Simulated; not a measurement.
Gas-phase electronic energies from the program, PBE0-D4/def2-TZVP geometries. CCSD(T)/CBS is the MP2 limit (def2-TZVPP, def2-QZVPP) plus CCSD(T) − MP2 in def2-TZVPP, frozen cores. DFT in def2-TZVPP. HSE06 is defined as in plane-wave codes. For Ga outer-core shells are correlated without core-valence functions, which leaves a few kJ/mol of doubt a bond. Scalar relativity is left out up to krypton. One conformer a species, not always the lowest.

Reaction (cleavage of the Ga–B bond): `C[B](N)[GaH2]` + `CCN` → `CC[NH][GaH2]` + `CBN`

CCSD(T)/CBS gives -83.0 kJ/mol.

(1) Another level gave -81.6 kJ/mol. Which?
A. MP2/def2-TZVPP
B. HF/def2-TZVPP
C. HSE06-D4/def2-TZVPP
D. LDA (SPW92)/def2-TZVPP

Largest T1 diagnostic among the species: 0.014.

## Answers

(1) D. LDA (SPW92) -81.6, HSE06-D4 -73.8, HF/def2-TZVPP -86.0, MP2/def2-TZVPP -90.1 kJ/mol.

Leaving LDA and LC-ωPBE aside and taking each functional with its dispersion term where it has one, the values, not all of them listed here, spread over 13.9 kJ/mol, from B2PLYP to revPBE-D4. LDA lies −8.2 kJ/mol from PBE without D4. At CCSD(T), def2-SVP lies −10.8 kJ/mol from the extrapolated value and def2-TZVPP −0.8 kJ/mol.

CCSD(T)/CBS has its own doubt, a few kJ/mol and more with outer-core shells, so smaller differences from it don't rank the levels.

Wall-clock times of runs on species here (9 to 12 atoms): HSE06-D4/def2-TZVPP single point, 2.2 s on 2 threads; PBE0-D4/def2-TZVP vibrational analysis (4 runs), 47 s to 5.7 min each on 2 to 4 threads. They ran on Intel Xeon Platinum 8259CL or Intel Xeon at 2.5 GHz (where recorded). Some hosts were shared, so the times are rough. The program was a development build.
